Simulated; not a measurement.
The radon ion Rn3+, [Hg] 6p3. All-electron calculation, non-relativistic Kohn-Sham, exchange-only PBE, spin-polarised, spherical densities, point nucleus. Program: a radial shooting solver on a logarithmic mesh with Libxc functionals. Every spin shell is full or empty, so the densities are truly spherical. Functionals are evaluated on that one density, not self-consistently. Rank these orbital-free kinetic functionals by their error against the exact value of the orbitals, and give that value: Thomas-Fermi, von Weizsacker, TF + vW, TF + vW/9, LC94, APBEK, revAPBEK, Perdew 92, Thakkar, Pearson, PG1, DePristo-Kress.

Answer. Exact: 21863.2 hartree. From best to worst, with 100 (|E| - |E exact|)/|E exact| (equal figures are ties): LC94 +0.04, APBEK +0.06, DePristo-Kress -0.19, revAPBEK +0.19, Perdew 92 -0.65, TF + vW/9 -0.66, Thakkar -0.78, Pearson -0.80, Thomas-Fermi -4.50, PG1 +12.08, TF + vW +30.06, von Weizsacker -65.45.

Time and hardware: the run behind this took 0.7 s (wall time) on one thread (processor not recorded).
